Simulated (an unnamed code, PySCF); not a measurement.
Reaction 4 R1 + R2 → P1 + 3 P2 + P3, each structure at its B3LYP-D3(BJ)/def2-TZVP stationary point, reached from a drawn start (curvature not checked).
P1: CH4 (SMILES C), charge 0, multiplicity 1.
R1: H2 (SMILES [H][H]), charge 0, multiplicity 1.
P2: HCl (SMILES Cl), charge 0, multiplicity 1.
P3: SiH4 (SMILES [SiH4]), charge 0, multiplicity 1.
R2, CH3Cl3Si (SMILES C[Si](Cl)(Cl)Cl) (charge 0, multiplicity 1):
```xyz
8

Si    -0.779     0.145    -0.032
C      1.034    -0.192     0.043
Cl    -1.673    -1.040    -1.446
Cl    -1.127     2.105    -0.520
Cl    -1.658    -0.236     1.780
H      1.209    -1.237     0.303
H      1.501     0.443     0.797
H      1.493     0.013    -0.925
```

P less R. No zero-point or thermal terms.

Frozen-core correlation throughout.

Codes used: unnamed code (Gaussian orbitals); PySCF for the D3/D4 terms. No computed number here is a measurement.

```
level                     reaction energy (kJ/mol)
------------------------  ------------------------
HF/cc-pV(Q+d)Z                               149.9
revPBE/def2-TZVPP                            195.6
r2SCAN-D4/def2-TZVPP                         235.9
PBE0-D4/def2-TZVPP                           216.1
wB97X-V/def2-TZVPP                           211.3
B2PLYP-D3(BJ)/def2-TZVPP                     218.7
MP2/cc-pV(Q+d)Z                              247.9
SCS-MP2/cc-pV(Q+d)Z                              ?
CCSD/cc-pV(T+d)Z                                 ?
```

**Question.** Some entries are withheld; supply them.

**Answer.** 
- SCS-MP2/cc-pV(Q+d)Z, reaction energy (kJ/mol): 221.3
- CCSD/cc-pV(T+d)Z, reaction energy (kJ/mol): 183.6

The unnamed code is a program for electronic structure.
